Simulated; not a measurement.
input.yaml

```yaml
crystal:
  lattice:
    - [11.518769, 0.0, 0.0]
    - [5.759385, 9.975547, 0.0]
    - [0.0, 0.0, 19.868765]
  atoms:
    - { symbol: H, position: [0.1111111, 0.1111111, 0.0503303] }
    - { symbol: H, position: [0.4444444, 0.1111111, 0.0503303] }
    - { symbol: H, position: [0.7777778, 0.1111111, 0.0503303] }
    - { symbol: H, position: [0.1111111, 0.4444444, 0.0503303] }
    - { symbol: H, position: [0.4444444, 0.4444444, 0.0503303] }
    - { symbol: H, position: [0.7777778, 0.4444444, 0.0503303] }
    - { symbol: H, position: [0.1111111, 0.7777778, 0.0503303] }
    - { symbol: H, position: [0.4444444, 0.7777778, 0.0503303] }
    - { symbol: H, position: [0.7777778, 0.7777778, 0.0503303] }
    - { symbol: Si, position: [0.1111111, 0.1111111, 0.1258256] }
    - { symbol: Si, position: [0.4444444, 0.1111111, 0.1258256] }
    - { symbol: Si, position: [0.7777778, 0.1111111, 0.1258256] }
    - { symbol: Si, position: [0.1111111, 0.4444444, 0.1258256] }
    - { symbol: Si, position: [0.4444444, 0.4444444, 0.1258256] }
    - { symbol: Si, position: [0.7777778, 0.4444444, 0.1258256] }
    - { symbol: Si, position: [0.1111111, 0.7777778, 0.1258256] }
    - { symbol: Si, position: [0.4444444, 0.7777778, 0.1258256] }
    - { symbol: Si, position: [0.7777778, 0.7777778, 0.1258256] }
    - { symbol: Si, position: [-0.1111111, 0.2222222, 0.1652721] }
    - { symbol: Si, position: [0.2222222, 0.2222222, 0.1652721] }
    - { symbol: Si, position: [0.5555556, 0.2222222, 0.1652721] }
    - { symbol: Si, position: [-0.1111111, 0.5555556, 0.1652721] }
    - { symbol: Si, position: [0.2222222, 0.5555556, 0.1652721] }
    - { symbol: Si, position: [0.5555556, 0.5555556, 0.1652721] }
    - { symbol: Si, position: [-0.1111111, 0.8888889, 0.1652721] }
    - { symbol: Si, position: [0.2222222, 0.8888889, 0.1652721] }
    - { symbol: Si, position: [0.5555556, 0.8888889, 0.1652721] }
    - { symbol: Si, position: [-0.1111111, 0.2222222, 0.2836116] }
    - { symbol: Si, position: [0.2222222, 0.2222222, 0.2836116] }
    - { symbol: Si, position: [0.5555556, 0.2222222, 0.2836116] }
    - { symbol: Si, position: [-0.1111111, 0.5555556, 0.2836116] }
    - { symbol: Si, position: [0.2222222, 0.5555556, 0.2836116] }
    - { symbol: Si, position: [0.5555556, 0.5555556, 0.2836116] }
    - { symbol: Si, position: [-0.1111111, 0.8888889, 0.2836116] }
    - { symbol: Si, position: [0.2222222, 0.8888889, 0.2836116] }
    - { symbol: Si, position: [0.5555556, 0.8888889, 0.2836116] }
    - { symbol: Si, position: [0.0, 0.0, 0.3230581] }
    - { symbol: Si, position: [0.3333333, 0.0, 0.3230581] }
    - { symbol: Si, position: [0.6666667, 0.0, 0.3230581] }
    - { symbol: Si, position: [0.0, 0.3333333, 0.3230581] }
    - { symbol: Si, position: [0.3333333, 0.3333333, 0.3230581] }
    - { symbol: Si, position: [0.6666667, 0.3333333, 0.3230581] }
    - { symbol: Si, position: [0.0, 0.6666667, 0.3230581] }
    - { symbol: Si, position: [0.3333333, 0.6666667, 0.3230581] }
    - { symbol: Si, position: [0.6666667, 0.6666667, 0.3230581] }
    - { symbol: H, position: [0.6666667, 0.0, 0.3960369] }
    - { symbol: H, position: [0.0, 0.3333333, 0.3960369] }
    - { symbol: H, position: [0.3333333, 0.3333333, 0.3960369] }
    - { symbol: H, position: [0.6666667, 0.3333333, 0.3960369] }
    - { symbol: H, position: [0.0, 0.6666667, 0.3960369] }
    - { symbol: H, position: [0.3333333, 0.6666667, 0.3960369] }
    - { symbol: H, position: [0.6666667, 0.6666667, 0.3960369] }
    - { symbol: S, position: [0.1608439, 0.3351325, 0.3834544] }
    - { symbol: H, position: [0.2927861, 0.2809789, 0.3935204] }
    - { symbol: H, position: [0.1373723, 0.4599304, 0.3935204] }
basis:
  ecutwfc: 420.0
kpoints:
  mp_grid: { grid: [1, 1, 1] }
hamiltonian:
  xc: pbe
  dispersion: d3bj
  pseudopotentials: { kind: paw, paw: { folder: soft_1 } }
scf:
  occupations: { method: fermi_dirac, width: 0.05 }
  lower_state_search: "off"
relax:
  f_tol: 0.03
  max_steps: 60
  adjacent_minimum: "off"
  constraints:
    - { sites: [0, 1, 2, 3, 4, 5, 6, 7, 8, 9, 10, 11, 12, 13, 14, 15, 16, 17] }
```

Command:

```bash
$ dft run input.yaml --threads 4 --pin off --max-ram 10240MiB --backend cpu --events-out ev --progress --plain --runs-dir out
```

Hardware: 4 threads of Intel(R) Xeon(R) 6975P-C (Granite Rapids) (shared host).

Task: Roughly how long does this run take, and how much memory?

Result: 93 s, with a peak of 1.6 GiB, for 21 ionic steps.
